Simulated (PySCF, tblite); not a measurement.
C4H14O2Si2.
SMILES: `COC[Si@@H](C)O[SiH2]C`

Jobs on this species (22 atoms, 82 electrons) with PySCF (density fitting) and tblite. Hardware of each: one thread, Intel Xeon at 2.50 GHz (x86_64), no GPU (shared host). The host was shared with other jobs, so the times are rough.

| level and settings | work | basis functions | SCF cycles | wall time |
| --- | --- | --- | --- | --- |
| GFN2-xTB | L-BFGS relaxation | – | – | – |
| PBE0/pcSseg-1 | shieldings, charges and field gradients, density and orbital grids written | 220 | 13 | 2.2 min |
| GFN2-xTB | Hessian by finite differences | – | – | – |

Problem. Fill in the missing figures.

Solution. 

---

Dimethylisoamylamine, C7H17N.
SMILES: `CC(C)CCN(C)C`

Jobs on this species (25 atoms, 66 electrons) with PySCF (density fitting). Hardware of each: one thread, Arm Neoverse N1, no GPU, on a shared host. Other jobs ran on the host; a repeat could differ by tens of per cent or more.

| level and settings | work | basis functions | SCF cycles | wall time |
| --- | --- | --- | --- | --- |
| PBE0/pcSseg-1, IEF-PCM methanol | shieldings | 221 | ? | ? |
| PBE0/pcSseg-1, IEF-PCM dimethylsulfoxide | shieldings, charges and field gradients | 221 | 12 | 76 s |
| PBE0-D3(BJ)/def2-SVP, grid level 1 | geometry optimisation from a GFN2-xTB start | 197 | 27 | 2.2 min |

Task: Fill in the missing figures.

Result: 
- PBE0/pcSseg-1, IEF-PCM methanol; shieldings: 71 s, 12 SCF cycles

Task: What do all jobs in the table cost together?

Result: About 4.7 min; the longest takes about 47 % of that, and about 1.9 times as long as the shortest.

---

Compound: C3H8F2SeSi2.
SMILES: `F/C=C(/CF)[SiH2][Se][SiH3]`

Jobs on this species (16 atoms, 106 electrons) with PySCF (density fitting) and tblite. Hardware of each: one thread of an Intel Xeon at 2.70 GHz (shared host). The host was shared with other jobs, so the times are rough.

| level and settings | work | basis functions | SCF cycles | wall time |
| --- | --- | --- | --- | --- |
| GFN2-xTB | L-BFGS relaxation | – | – | – |
| PBE0/pcSseg-1 | shieldings, charges and field gradients | 214 | 12 | 67 s |
| GFN2-xTB | Hessian by finite differences | – | – | – |

**Question.** Fill in the missing figures.

**Answer.** 
